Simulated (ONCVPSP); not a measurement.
# Plane-wave convergence, ONCV potential for Ra (Z = 88)

| Property | Result |
| --- | --- |
| Element | Ra |
| Generator | ONCVPSP 4.0.1 |
| Type | optimised norm-conserving Vanderbilt (ONCV) |
| Functional | PBE |
| Relativity | scalar-relativistic |
| Frozen core | [Xe] 4f14 5d10 |
| Valence charge | 10 |
| Reference configuration | 6s2 6p6 7s1 7p1 |
| Partial waves | 6s+7s: rc 2.50 bohr, ncon 5, nbas 9, qcut 5 1/bohr, 2 projectors; 6p+7p: rc 3.60 bohr, ncon 4, nbas 8, qcut 3.5 1/bohr, 2 projectors; d scattering state at 0.13 Ha: rc 2.50 bohr, ncon 5, nbas 9, qcut 3.5 1/bohr, local |
| Local potential | the d channel |
| Core correction | Teter function, fcfact 5.75, rcfact 1.25 |

In the d channel the program set the typed energies aside and used 0.050 Ha.

Q: For each optimised wave give the share of its norm inside rc, the residual kinetic energy above qcut (Ha) and the cutoffs (Ha) for errors of 10, 1, 0.1 and 0.01 mHa per electron.

A:

| wave | norm inside rc | residual KE | 10 mHa | 1 mHa | 0.1 mHa | 0.01 mHa |
| --- | --- | --- | --- | --- | --- | --- |
| 6s | 0.927 | 1.8e-05 | 7.4 | 9.5 | 11.3 | 17.3 |
| 7s | 0.059 | 6.4e-06 | 5.7 | 8.5 | 10.6 | 12.2 |
| 6p | 0.968 | 3.4e-07 | 2.8 | 3.7 | 4.6 | 5.2 |
| 7p | 0.062 | 4.1e-07 | 1.8 | 2.9 | 3.6 | 4.4 |
| d projector 1 | 0.066 | 2.9e-05 | 1.8 | 2.8 | 4.0 | 10.3 |

The occupied waves need 9.5 Ha and 11 Ha for 1 and 0.1 mHa. Note: ghosts flagged at negative energy: s at -495.2 eV; no localised positive-energy state flagged. A true bound ghost makes a file unfit for plane-wave use.

The ONCVPSP run behind this took 4.8 s on one thread (processor not recorded).
